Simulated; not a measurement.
```yaml
crystal:
  periodic: [false, false, false]
  atoms:
    - {symbol: Si, position_ang: [1.598049, -2.981134, 0.400328]}
    - {symbol: Si, position_ang: [-2.394018, 2.036190, -0.672949]}
    - {symbol: Si, position_ang: [0.978743, 2.876540, -1.073685]}
    - {symbol: Si, position_ang: [1.238277, 0.972238, 2.145802]}
    - {symbol: Si, position_ang: [-1.210440, -1.131849, -0.145814]}
    - {symbol: Si, position_ang: [1.814329, 0.845743, -0.106616]}
    - {symbol: Te, position_ang: [-0.626210, -3.326493, -1.115678]}
    - {symbol: Te, position_ang: [-3.501453, -0.217281, 0.209584]}
    - {symbol: Te, position_ang: [0.062141, -1.402977, 2.070620]}
    - {symbol: Te, position_ang: [-0.420315, 0.701175, -1.950692]}
    - {symbol: Te, position_ang: [-0.538595, 2.769426, 1.206966]}
    - {symbol: Te, position_ang: [2.999502, -1.141579, -0.967857]}
basis:
  gaussian: {orbitals: def2-TZVP, initial_orbitals: start.molden}
hamiltonian: {xc: pbe0, dispersion: d4}
scf: {omitted_lower_state_checks: [starts]}
output: {forces: true, orbitals: {seedname: orbitals}}
```

The file start.molden holds the orbitals of an earlier run on this structure, at another level or in another basis.

```sh
$ dft run in.yaml --threads 4 --pin off --events-out ev --progress --plain --max-ram 6963MiB
```

Question: Does this run fit into the memory that it is given?

Answer: No. It has 522 basis functions, and the program plans for 9 GiB where 7 GiB are given.

Run time: the PBE0-D4/def2-TZVP single point behind this (12 atoms in its input) lasted 25 s of wall time on 4 threads of Arm Neoverse V2. The host was shared with other jobs. The program was a development build.
